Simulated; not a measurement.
The numbers below are computed, except where a source is named.
Hs II, 107 electrons, occupied as [Rn] 5f14 6d5 7s1 6f1 (not the ground configuration). Code: a radial shooting solver on a logarithmic mesh with Libxc functionals. Model: Dirac Kohn-Sham, BLYP, spin-unpolarised, spherical densities, finite nucleus; open shells fill j = l - 1/2 first; Fermi nuclear charge, rms radius 5.97 fm (estimated from 0.836 A^(1/3) + 0.57 fm).

Unscreened Slater integrals over Kohn-Sham orbitals (cm^-1). Large and small components are both included. Empty in this configuration: 6f7/2.

integral          value
F0(6f5/2,6f5/2)   24961
F2(6f5/2,6f5/2)   12932
F4(6f5/2,6f5/2)  8389.6
F0(6f5/2,6d5/2)   32525
F2(6f5/2,6d5/2)  5137.3
F4(6f5/2,6d5/2)  1952.6
G1(6f5/2,6d5/2)  2437.7
G3(6f5/2,6d5/2)  1440.5
G5(6f5/2,6d5/2)  1000.1
F0(6f5/2,7s1/2)   32294
G3(6f5/2,7s1/2)  2739.8
F0(6f5/2,6d3/2)   32569
F2(6f5/2,6d3/2)  4643.2
G1(6f5/2,6d3/2)  1961.3
G3(6f5/2,6d3/2)  1166.5
F0(6f5/2,6f7/2)   24904
F2(6f5/2,6f7/2)   12921
F4(6f5/2,6f7/2)  8386.9
G2(6f5/2,6f7/2)   12921
G4(6f5/2,6f7/2)  8386.7
G6(6f5/2,6f7/2)  6125.4
F0(6d5/2,6d5/2)  100650
F2(6d5/2,6d5/2)   53325
F4(6d5/2,6d5/2)   35503
F0(6d5/2,7s1/2)   85946
G2(6d5/2,7s1/2)   33232
F0(6d5/2,6d3/2)  103820
F2(6d5/2,6d3/2)   54864
G2(6d5/2,6d3/2)   54618
G4(6d5/2,6d3/2)   36415
F0(6d5/2,6f7/2)   32321
F2(6d5/2,6f7/2)  5025.0
F4(6d5/2,6f7/2)  1886.2
G1(6d5/2,6f7/2)  2301.2
G3(6d5/2,6f7/2)  1364.9
G5(6d5/2,6f7/2)  949.10
F0(7s1/2,7s1/2)   77898
F0(7s1/2,6d3/2)   87601
G2(7s1/2,6d3/2)   30113
F0(7s1/2,6f7/2)   32103
G3(7s1/2,6f7/2)  2639.4
F0(6d3/2,6d3/2)  107360
F2(6d3/2,6d3/2)   56971
F0(6d3/2,6f7/2)   32363
F2(6d3/2,6f7/2)  4536.8
G3(6d3/2,6f7/2)  1098.4
G5(6d3/2,6f7/2)  766.44
F0(6f7/2,6f7/2)   24848
F2(6f7/2,6f7/2)   12911
F4(6f7/2,6f7/2)  8384.8
F6(6f7/2,6f7/2)  6125.2

The run behind this took 0.24 s of wall time on one thread (processor not recorded).
